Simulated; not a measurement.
A set of 12 reactions (group exchange), with CCSD(T)/CBS values in kJ/mol:

| reaction | ΔE |
| --- | --- |
| `F[SiH]([SiH3])[SiH2]Cl` + `BBO` → `OBB[SiH3]` + `F[SiH2][SiH2]Cl` | 7.9 |
| `C[SiH2][SnH2][F]` + `ClCCl` → `C[SiH2]C(Cl)Cl` + `[F][SnH3]` | 33.3 |
| `O[BH][SnH2][F]` + `BC` → `B[CH2][SnH2][F]` + `BO` | -12.7 |
| `C=C(Cl)[SeH]` + `[OH][Al]([F])[F]` → `[OH][Al]([F])[SeH]` + `C=C(F)Cl` | 97.4 |
| `[CH3][AlH][SiH2][SeH]` + `C[BH][AlH2]` → `[AlH2][BH]C[SeH]` + `[CH3][AlH][SiH3]` | 84.3 |
| `C=NCO[SiH3]` + `[SiH3]S` → `[SiH3]OC[SiH2]S` + `C=N` | -17.8 |
| `[SiH3][S][GeH3]` + `CC1[SiH2][SiH2]1` → `[SiH3]CC1[SiH2][SiH2]1` + `[SH][GeH3]` | 69.5 |
| `N#CC[SeH]` + `O=CO[SiH3]` → `O=C([SeH])O[SiH3]` + `CC#N` | -40.8 |
| `F[SiH2][AlH][GeH3]` + `CC(C)F` → `CC(F)[SiH2]F` + `[CH3][AlH][GeH3]` | -9.3 |
| `[CH3][AlH][SiH2][SeH]` + `FC[SiH3]` → `FC([SiH3])[SeH]` + `[CH3][AlH][SiH3]` | 97.2 |
| `N#[C][SnH]([C]#N)[C]#N` + `CCl` → `N#CCCl` + `N#[C][SnH2][C]#N` | 36.6 |
| `COBO` + `O=CN[SiH2]O` → `OBN[SiH2]O` + `COC=O` | 32.6 |

Program: an electronic-structure code. Geometries: PBE0-D4/def2-TZVP. ΔE: electronic, gas phase. CBS: MP2 limit from def2 TZ/QZ plus the TZ coupled-cluster correction, frozen cores. This one scheme is used for every species. Functionals use def2-TZVPP. B3LYP here is the variant with VWN-RPA as its local correlation; programs differ in this. def2 core potentials past Kr. For Ge, Se, Sn outer-core shells are correlated without core-valence functions, which leaves a few kJ/mol of doubt a bond. Scalar relativity is left out up to krypton. One conformer a species, not always the lowest. Close contacts that the SMILES don't draw, and that count in the energies: Se···Al 2.75 Å in `[AlH2][BH]C[SeH]`.

(1) Give the mean, mean absolute and largest difference (level minus CCSD(T)/CBS, kJ/mol) for: PBE-D4, r2SCAN-D4, ωB97X-V, ωB97M-V, B2PLYP, PBE, PBE0, B3LYP, SCS-MP2/def2-TZVPP, CCSD(T)/def2-TZVPP, HF/def2-QZVPP, SCS-MP2/def2-QZVPP, MP2/CBS(def2), CCSD/CBS(def2). (An estimate is asked.)

The largest T1 diagnostic in the set is 0.016, for `O=CO[SiH3]` (customary mark 0.02).

CCSD(T)/CBS is a level of theory with its own doubt, and the functionals carry their triple-zeta basis error, so these figures describe this set and don't rank the functionals.

Results:

(1) The calculation gave: 
```csv
level,mean,mean absolute,largest
PBE-D4,-2.6,8.1,-22.2
r2SCAN-D4,-2.6,5.8,-18.8
ωB97X-V,-2.0,4.5,-17.3
ωB97M-V,-3.4,4.7,-15.5
B2PLYP,-0.2,3.3,-7.9
PBE,-1.7,8.7,-25.1
PBE0,-0.6,7.6,-24.5
B3LYP,0.1,6.3,-14.9
SCS-MP2/def2-TZVPP,-0.5,2.9,8.2
CCSD(T)/def2-TZVPP,-1.8,2.5,-5.3
HF/def2-QZVPP,3.2,7.9,21.5
SCS-MP2/def2-QZVPP,0.6,2.9,10.7
MP2/CBS(def2),0.8,3.8,13.2
CCSD/CBS(def2),0.9,1.4,4.3
```

Wall times of runs on species here (5 to 15 atoms): PBE-D4/def2-TZVPP single point (46 runs), 0.45 to 4.5 s each on 2 to 4 threads, plus one NVIDIA H100 GPU for one of the runs; B97M-V/def2-TZVPP single point (32 runs), 1.3 to 16 s each on 2 to 4 threads; PBE0-D4/def2-TZVP relaxation (46 runs), 2.1 s to 3.3 min each on 2 to 4 threads, plus one NVIDIA H100 GPU for 2 of the runs; PBE0-D4/def2-TZVP vibrational analysis (32 runs), 11 s to 4.9 min each on 2 to 4 threads, plus one NVIDIA H100 GPU for one of the runs. They ran on various AMD EPYC, Arm Neoverse and Intel Xeon processors (where recorded). Some hosts and some GPUs were shared with other jobs. The program was a development build.
